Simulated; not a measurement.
Question: Charge is removed step by step from the 4s down level of Br, starting from [Ar] 3d10 4s(up 1, down 1) 4p5. All-electron calculation, scalar-relativistic Kohn-Sham, r2SCAN, spin-polarised, spherical densities, finite nucleus; open shells are filled with parallel spins first; meta-GGA in the generalised Kohn-Sham scheme; Fermi nuclear charge, rms radius 4.1629 fm. Program: a radial shooting solver on a logarithmic mesh with Libxc functionals. At the starting occupation the eigenvalue is -20.346 eV. Estimate the energy to remove one whole electron from this level, the eigenvalue at the end, and how far E(n) bends from a straight line.

Answer: Delta-SCF 25.199 eV; final eigenvalue -30.152 eV; the deviation from the straight line is -1.229 eV at 0.5 electron removed, the largest on the grid computed. Slater's transition state (half an electron removed) gives 25.183 eV. Integrating minus the eigenvalue over the occupation (Janak's theorem) gives 25.204 eV. In this scalar-relativistic scheme the density is built from large components alone, so the theorem holds only approximately. The mean slope of the eigenvalue, de/dn, is 9.81 eV per electron.

Run times: 5 timed runs behind this took 0.22 s of wall time each, on one thread of Arm Neoverse N1. The hosts were shared, so the times are rough.
